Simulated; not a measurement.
Input (CCSD(T)/aug-cc-pVDZ):

Input:
```yaml
crystal:
  periodic: [false, false, false]
  atoms:
    - {symbol: N, position_ang: [-1.11030711, 0.16665959, -0.15104767]}
    - {symbol: C, position_ang: [0.45712151, 0.32590879, -0.04544197]}
    - {symbol: O, position_ang: [1.08125206, -0.60514346, 0.26790685]}
    - {symbol: H, position_ang: [-1.35273715, -0.80107113, 0.08990419]}
    - {symbol: H, position_ang: [-1.59255276, 0.80418571, 0.49305279]}
    - {symbol: H, position_ang: [0.76560723, 1.34681413, -0.29461894]}
    - {symbol: H, position_ang: [-1.44091304, 0.36914904, -1.10160728]}
basis:
  gaussian:
    orbitals: aug-cc-pVDZ
total_charge: 1
magnetization: {spin_polarized: false}
correlation: {method: ccsd_t, electrons: outside_noble_gas}
output: {forces: true}
```

End of the output:

```
cycle   8  -14.36764874 eV  change    8.6e-5 eV  update   6.9e-5
cycle   9  -14.36765204 eV  change   -3.3e-6 eV  update   2.4e-5
cycle  10  -14.36764530 eV  change    6.7e-6 eV  update   8.8e-6
cycle  11  -14.36764266 eV  change    2.6e-6 eV  update   3.1e-6
perturbative correction -0.49258336 eV, -0.0181021046 hartree
the calculation of the forces begins
Total energy: -4620.81216249 eV, -169.8117148726 hartree
Atom 0 at    -1.110307     0.166660    -0.151048 Å, force     0.162273     0.057658    -0.000299 eV/Å
Atom 1 at     0.457122     0.325909    -0.045442 Å, force    -1.201476     1.431470    -0.504768 eV/Å
Atom 2 at     1.081252    -0.605143     0.267907 Å, force     1.211667    -1.800785     0.606489 eV/Å
Atom 3 at    -1.352737    -0.801071     0.089904 Å, force    -0.055677    -0.235899     0.059061 eV/Å
Atom 4 at    -1.592553     0.804186     0.493053 Å, force    -0.124548     0.143856     0.146917 eV/Å
Atom 5 at     0.765607     1.346814    -0.294619 Å, force     0.097551     0.359558    -0.088814 eV/Å
Atom 6 at    -1.440913     0.369149    -1.101607 Å, force    -0.089791     0.044143    -0.218587 eV/Å
Dipole moment:    -0.990485     0.509688    -0.233235 e Å
```
